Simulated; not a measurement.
Consider the substitution at a C–Al bond: `[CH3][AlH][NH][AlH2]` + `N[Si](O)(F)Cl` → `CN[Si](O)(F)Cl` + `[AlH2][NH][AlH2]`.

Calculated with an electronic-structure code (gas phase, PBE0-D4/def2-TZVP geometries, no zero-point term in ΔE). CCSD(T)/CBS is the MP2 limit (def2-TZVPP, def2-QZVPP) plus CCSD(T) − MP2 in def2-TZVPP, frozen cores. Functionals use def2-TZVPP. B3LYP here is the variant with VWN-RPA as its local correlation; programs differ in this. One conformer a species, not always the lowest.

```csv
level,ΔE (kJ/mol),difference from CCSD(T)/CBS
PBE0-D4,84.4,-1.8
PBE,85.7,-0.5
PBE0,85.7,-0.5
B3LYP,83.5,-2.7
HF/def2-TZVPP,74.3,-11.9
SCS-MP2/def2-TZVPP,81.2,-5.0
HF/def2-QZVPP,74.2,-12.0
MP2/def2-QZVPP,89.2,3.0
HF/CBS(def2),74.2,-12.0
MP2/CBS(def2),90.5,4.3
CCSD(T)/CBS,86.2,0
```

Largest T1 diagnostic among the species: 0.012.

In def2-TZVPP, CCSD(T) changes the Hartree–Fock value by +8.9 kJ/mol (the triples alone add +0.8 kJ/mol) and MP2 changes it by +13.2 kJ/mol.

CCSD(T)/CBS has its own doubt, a few kJ/mol and more with outer-core shells, so smaller differences from it don't rank the levels.

Wall times of runs on species here (8 to 11 atoms): PBE0-D4/def2-TZVPP single point (4 runs), 2.2 to 4.8 s each; CCSD(T)/def2-TZVPP single point (4 runs), 14 s to 8.9 min each. They ran on 2 to 4 threads of various AMD EPYC, Arm Neoverse and Intel Xeon processors. The hosts were shared, so the times are rough. The program was a development build.
